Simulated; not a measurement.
Hf(C6H5F)2 (C12H10F2Hf), relaxed as a triplet with UKS r2SCAN-D4/def2-SVP, starting from the r2SCAN-D4/def2-SVP geometry of the neutral singlet. Force threshold 0.03 eV/Å.

In the def2 sets Hf takes a core potential; there is no spin–orbit coupling. The relaxation made no stability test and no search for a lower SCF solution. At r2SCAN-D4/def2-SVP a singlet of charge 0 lies 0.52 eV below the triplet, each at its own geometry.

Start:

Cartesian coordinates in Å:
```
Hf 0.0748 -0.0031 -0.3361
C -0.1127 2.2660 -1.3317
F -0.2591 2.5749 -2.6350
C -1.2670 1.9794 -0.5747
C -1.0942 1.6362 0.8317
C 0.2180 1.6076 1.3976
C 1.3707 1.7562 0.5697
C 1.1997 2.0802 -0.8349
H -2.2563 2.1091 -1.0153
H -1.9728 1.4898 1.4615
H 0.3413 1.3897 2.4606
H 2.3738 1.7099 0.9955
H 2.0550 2.2672 -1.4861
C -0.8983 -1.6686 1.1128
F -1.7082 -1.4781 2.1669
C -1.4735 -1.8162 -0.1755
C -0.5811 -2.1271 -1.2775
C 0.8211 -2.2096 -1.0703
C 1.3939 -1.9061 0.2008
C 0.5023 -1.6342 1.3190
H -2.5580 -1.8330 -0.2882
H -1.0028 -2.2977 -2.2703
H 1.4778 -2.4329 -1.9153
H 2.4670 -1.9961 0.3703
H 0.8890 -1.4635 2.3246
```

```
step  energy (eV)  largest force component (eV/Å)  SCF passes
   1  -19323.7233                           0.953          73
   2  -19324.0244                           0.467          39
   3  -19324.0786                           0.191          34
   4  -19324.1156                           0.216          42
   5  -19324.1496                           0.321          40
   6  -19324.1710                           0.347          41
   7  -19324.1902                           0.266          30
   8  -19324.2066                           0.181          34
   9  -19324.2117                           0.133          32
  10  -19324.2136                           0.057          32
  11  -19324.2147                           0.036          31
  12  -19324.2154                           0.036          31
  13  -19324.2159                           0.033          32
  14  -19324.2162                           0.019          32
```

Force components are those of the run's own axes.

End:

```xyz
25

Hf   -0.054    0.002   -0.014
C    -0.503    2.150   -1.243
F    -1.099    2.230   -2.445
C    -1.320    2.121   -0.094
C    -0.675    2.061    1.191
C     0.739    2.001    1.260
C     1.525    1.863    0.089
C     0.890    1.920   -1.204
H    -2.397    2.262   -0.194
H    -1.272    2.137    2.102
H     1.225    1.953    2.238
H     2.613    1.794    0.157
H     1.465    1.926   -2.131
C    -1.247   -2.074    0.755
F    -2.382   -2.079    1.474
C    -1.348   -2.001   -0.650
C    -0.130   -2.022   -1.415
C     1.116   -2.082   -0.743
C     1.192   -1.984    0.669
C    -0.022   -1.962    1.446
H    -2.330   -2.051   -1.125
H    -0.173   -2.068   -2.505
H     2.040   -2.095   -1.328
H     2.160   -2.007    1.175
H    -0.011   -1.996    2.537
```

By distances, no bond broke or formed. The bond that changes most is Hf1–C5, from 2.33 to 2.46 Å (atoms count from 1).

No frequencies were taken in this run, so the end may be a saddle point.

It took 6.5 min on 4 threads of AMD EPYC 7R43 on a shared host, peak host memory 0.72 GiB.
